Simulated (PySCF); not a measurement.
**GaAt: script and output**

The script input.py:

```python
from pyscf import gto, dft

mol = gto.M(
    atom='Ga 0 0 0; At 0 0 2.63',
    basis='def2-svpd',
    ecp={'At': 'def2-svpd'},
    charge=0,
    spin=0,
    verbose=4,
)
mf = dft.UKS(mol, xc='bp86')
mf.kernel()
g = mf.nuc_grad_method()
g.grid_response = True
g.kernel()
mf.dip_moment()
print('orbital energies (hartree):', [e[max(0, n-3):n+3].round(4) for e, n in zip(mf.mo_energy, mol.nelec)])
```

```bash
$ OMP_NUM_THREADS=1 python input.py
```

It prints (some set-up lines and the per-cycle HOMO/LUMO lines with their warnings removed):

```
PySCF version 2.14.0

[INPUT] verbose = 4
[INPUT] num. atoms = 2
[INPUT] num. electrons = 56
[INPUT] charge = 0
[INPUT] spin (= nelec alpha-beta = 2S) = 0
[INPUT] symmetry False subgroup None
[INPUT] Mole.unit = angstrom
[INPUT] Symbol           X                Y                Z      unit          X                Y                Z       unit  Magmom
[INPUT]  1 Ga     0.000000000000   0.000000000000   0.000000000000 AA    0.000000000000   0.000000000000   0.000000000000 Bohr   0.0
[INPUT]  2 At     0.000000000000   0.000000000000   2.630000000000 AA    0.000000000000   0.000000000000   4.969979707606 Bohr   0.0

nuclear repulsion = 155.93625036616
number of shells = 27
number of NR pGTOs = 150
number of NR cGTOs = 73
basis = def2-svpd
ecp = {'At': 'def2-svpd'}

******** <class 'pyscf.dft.uks.UKS'> ********
method = UKS
initial guess = minao
damping factor = 0
level_shift factor = 0
DIIS = <class 'pyscf.scf.diis.CDIIS'>
diis_start_cycle = 1
diis_space = 8
diis_damp = 0
SCF conv_tol = 1e-09
SCF conv_tol_grad = None
SCF max_cycles = 50
direct_scf = True
direct_scf_tol = 1e-13
number electrons alpha = 28  beta = 28
XC library pyscf.dft.libxc version 7.0.0
    S. Lehtola, C. Steigemann, M. J.T. Oliveira, and M. A.L. Marques.,  SoftwareX 7, 1–5 (2018)
XC functionals = bp86
    A. D. Becke.,  Phys. Rev. A 38, 3098 (1988)
    J. P. Perdew.,  Phys. Rev. B 33, 8822 (1986)
radial grids:
    Treutler-Ahlrichs [JCP 102, 346 (1995); DOI:10.1063/1.469408] (M4) radial grids

becke partition: Becke, JCP 88, 2547 (1988); DOI:10.1063/1.454033
pruning grids: <function nwchem_prune>
grids dens level: 3
symmetrized grids: False
atomic radii adjust function: <function treutler_atomic_radii_adjust>
small_rho_cutoff = 0
Set gradient conv threshold to 3.16228e-05
tot grids = 44912
init E= -2155.24840188242
cycle= 1 E= -2185.65885441524  delta_E= -30.4  |g|= 1.88  |ddm|= 9.61
cycle= 2 E= -2179.18232645082  delta_E= 6.48  |g|= 3.11  |ddm|= 9.12
cycle= 3 E= -2187.24830169623  delta_E= -8.07  |g|= 0.522  |ddm|= 6.64
cycle= 4 E= -2185.46543043554  delta_E= 1.78  |g|= 1.49  |ddm|= 2.78
cycle= 5 E= -2187.52604415345  delta_E= -2.06  |g|= 0.274  |ddm|=  1.7
cycle= 6 E= -2187.55615116424  delta_E= -0.0301  |g|= 0.155  |ddm|= 0.313
cycle= 7 E= -2187.58201095341  delta_E= -0.0259  |g|= 0.0349  |ddm|= 0.265
cycle= 8 E= -2187.58220024029  delta_E= -0.000189  |g|= 0.0206  |ddm|= 0.0549
cycle= 9 E= -2187.58260486941  delta_E= -0.000405  |g|= 0.0021  |ddm|= 0.0311
cycle= 10 E= -2187.58260966503  delta_E= -4.8e-06  |g|= 0.000201  |ddm|= 0.00607
cycle= 11 E= -2187.58260970664  delta_E= -4.16e-08  |g|= 3.97e-05  |ddm|= 0.000607
cycle= 12 E= -2187.5826097084  delta_E= -1.77e-09  |g|= 6.12e-06  |ddm|= 9.64e-05
cycle= 13 E= -2187.58260970845  delta_E= -4.05e-11  |g|= 5.77e-07  |ddm|= 1.2e-05
Extra cycle  E= -2187.58260970845  delta_E= -5.91e-12  |g|= 1.22e-06  |ddm|= 3.82e-06
converged SCF energy = -2187.58260970845  <S^2> = -2.1316282e-14  2S+1 = 1

******** <class 'pyscf.grad.uks.Gradients'> for <class 'pyscf.dft.uks.UKS'> ********
unit = Eh/Bohr
grid_response = True
--------------- UKS gradients ---------------
         x                y                z
0 Ga    -0.0000000000    -0.0000000000     0.0115635157
1 At     0.0000000000     0.0000000000    -0.0115635157
----------------------------------------------
Dipole moment(X, Y, Z, Debye): -0.00000, -0.00000, -1.90562
orbital energies (hartree): [array([-0.2344, -0.2344, -0.2245, -0.0995, -0.0995, -0.0361]), array([-0.2344, -0.2344, -0.2245, -0.0995, -0.0995, -0.0361])]
```

In short: E(SCF) = -2187.582610 Eh, 13 cycles, μz(SCF) = -1.91 D, gradient on the second atom -0.0116 Eh/bohr.

It ran on Intel Xeon 6975P-C (1 thread, shared host) in 7.6 s, peak memory 0.41 GiB.

The bond length is a typed value, not an optimised one. No search for the lowest solution was made.
